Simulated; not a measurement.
Reactions of `[O]=[W](=[O])([F])[Cl]`.

Isolated molecules relaxed with PBE0-D4/def2-TZVP; ΔE leaves out vibrations. CCSD(T)/CBS adds triple-zeta CCSD(T) − MP2 to the extrapolated MP2 energy (def2 sets, frozen cores). This one scheme is used for every species. DFT in def2-TZVPP. Elements past krypton have def2 core potentials. For Ta, W outer-core shells are correlated without core-valence functions, which leaves a few kJ/mol of doubt a bond. Each species was taken in one conformer, which may not be the lowest.

```
                                                                                                           reaction  HF/CBS(def2) (eV)  r2SCAN-D4 (eV)
                                                   `[O]=[W](=[O])([F])[Cl]` + NH₃ → `[NH2][W](=[O])(=[O])[F]` + HCl               0.38            0.45
                                                   `[O]=[W](=[O])([F])[Cl]` + H₂O → `[O]=[W](=[O])([OH])[Cl]` + H–F               0.22            0.23
                                               `[O]=[W](=[O])([F])[Cl]` + `CNC` → `C[N](C)[W](=[O])(=[O])[F]` + HCl               0.37            0.25
                                                  `[O]=[W](=[O])([F])[Cl]` + CH₄ → `[CH3][W](=[O])(=[O])[Cl]` + H–F               1.45            1.48
                                                     `[O]=[W](=[O])([F])[Cl]` + H–F → `[O]=[W](=[O])([F])[F]` + HCl              -0.10           -0.04
                                                  `[O]=[W](=[O])([F])[Cl]` + NH₃ → `[NH2][W](=[O])(=[O])[Cl]` + H–F               0.47            0.48
                                                   `[O]=[W](=[O])([F])[Cl]` + CH₄ → `[CH3][W](=[O])(=[O])[F]` + HCl               1.34            1.42
`[O]=[W](=[O])([F])[Cl]` + `[F][Ta]([F])([F])([Cl])[Cl]` → `[O]=[W](=[O])([Cl])[Cl]` + `[F][Ta]([F])([F])([F])[Cl]`              -0.26           -0.25
                                                  `[O]=[W](=[O])([F])[Cl]` + CH₃OH → `C[O][W](=[O])(=[O])[F]` + HCl               0.00            0.06
                                                    `[O]=[W](=[O])([F])[Cl]` + H₂O → `[O]=[W](=[O])([OH])[F]` + HCl               0.12            0.19
```

**Question.** Give the CCSD(T)/CBS values in the same order. (An estimate is asked.)

**Answer.** The program gave: 0.41, 0.15, 0.15, 1.22, 0.10, 0.31, 1.30, -0.29, 0.07, 0.25 eV.

Largest T1 diagnostic: 0.023, for `[CH3][W](=[O])(=[O])[F]`.

Wall times of runs on species here (2 to 13 atoms): PBE0-D4/def2-TZVPP single point (20 runs), 0.15 to 5.5 s each on 2 to 4 threads, plus one NVIDIA H100 GPU for one of the runs; r2SCAN-D4/def2-TZVPP single point (20 runs), 0.45 to 15 s each on 2 to 4 threads, plus one NVIDIA H100 GPU for one of the runs; CCSD(T)/def2-TZVPP single point (20 runs), 0.25 s to 7.4 min each on 2 to 4 threads, plus one NVIDIA H100 GPU for one of the runs; PBE0-D4/def2-TZVP vibrational analysis (20 runs), 0.8 s to 3.2 min each on 2 to 4 threads, plus one NVIDIA H100 GPU for one of the runs. They ran on various AMD EPYC, Arm Neoverse and Intel Xeon processors (where recorded). Some hosts and some GPUs were shared with other jobs. The program was a development build.
